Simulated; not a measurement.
Consider the ligand exchange at a Ga–O bond: `[SiH3][O][Ga]([Cl])[Cl]` + `O=C/C=C\O` → `[Cl][Ga-]1([Cl])[O]C=CC=[O+]1` + `O[SiH3]`.

Isolated molecules relaxed with PBE0-D4/def2-TZVP; ΔE leaves out vibrations. CCSD(T)/CBS adds triple-zeta CCSD(T) − MP2 to the extrapolated MP2 energy (def2 sets, frozen cores). DFT in def2-TZVPP. For Ga outer-core shells are correlated without core-valence functions, which leaves a few kJ/mol of doubt a bond. Scalar relativity is left out up to krypton. Each species was taken in one conformer, which may not be the lowest.

CCSD(T)/CBS gives -22.9 kcal/mol.

Problem. Another level gave -23.3 kcal/mol. Which?
A. r2SCANh/def2-TZVPP
B. BHLYP-D4/def2-TZVPP
C. PBE0/def2-TZVPP
D. PBE/def2-TZVPP

Solution. A. r2SCANh -23.3, PBE -18.3, PBE0 -21.3, BHLYP-D4 -25.8 kcal/mol.

Largest T1 diagnostic among the species: 0.018.

From BLYP to BHLYP (50 % exact exchange), in def2-TZVPP and without D4, ΔE moves by −6.3 kcal/mol. The D4 term adds −2.4 kcal/mol with B3LYP and −1.4 kcal/mol with PBE0; it sums over pairs of atoms, weighted by their polarisabilities, and B3LYP, whose exchange is more repulsive, gets the larger term. Leaving LDA and LC-ωPBE aside and taking each functional with its dispersion term where it has one, the values, not all of them listed here, spread over 5.9 kcal/mol, from BHLYP-D4 to PBE-D4. LDA lies −1.7 kcal/mol from PBE without D4.

B3LYP here is the variant with VWN-RPA as its local correlation; programs differ in this.

CCSD(T)/CBS has its own doubt, a few kJ/mol and more with outer-core shells, so smaller differences from it don't rank the levels.

Wall-clock times of runs on species here (6 to 11 atoms): BHLYP-D4/def2-TZVPP single point (4 runs), 1 to 4.8 s each on 2 to 4 threads, plus one NVIDIA H100 GPU for one of the runs; PBE0-D4/def2-TZVP vibrational analysis (4 runs), 22 s to 3 min each on 2 to 4 threads, plus one NVIDIA H100 GPU for one of the runs. The processor was Arm Neoverse V1 (where recorded). Some hosts and some GPUs were shared, and the program was a development build.
